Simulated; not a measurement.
The numbers below are computed, except where a source is named.
Coulomb parameter of the 6d shell of the rutherfordium ion Rf+ in the model configuration [Rn] 5f14 6d2 7s1, as a second difference U = [E(n + 0.5) + E(n - 0.5) - 2 E(n)] / (0.5)^2 with all orbitals relaxed. "Bare": the charge of the atom changes with n. "Screened": the 7s shell takes up the change at fixed total charge, which measures U(6d,6d) + U(7s,7s) - 2 U(6d,7s). Code: a radial shooting solver on a logarithmic mesh with Libxc functionals. Model: scalar-relativistic Kohn-Sham, SCAN, spin-unpolarised, spherical densities, finite nucleus; meta-GGA in the generalised Kohn-Sham scheme; Fermi nuclear charge, rms radius 5.95 fm (estimated from 0.836 A^(1/3) + 0.57 fm).

case                   configuration  E - E(n) (eV)
start              [Rn] 5f14 6d2 7s1          0.000
bare +0.5        [Rn] 5f14 6d2.5 7s1         -3.416
bare -0.5        [Rn] 5f14 6d1.5 7s1          5.383
screened +0.5  [Rn] 5f14 6d2.5 7s0.5          1.592
screened -0.5  [Rn] 5f14 6d1.5 7s1.5         -1.597

U(bare) = 7.868 eV, U(screened by 7s) = -0.017 eV, against the Slater integral F0(6d,6d) = 10.030 eV with frozen orbitals.

Time and hardware: 5 timed runs behind this needed 0.23 to 0.25 s of wall time each (median 0.24 s), on one thread (processor not recorded).
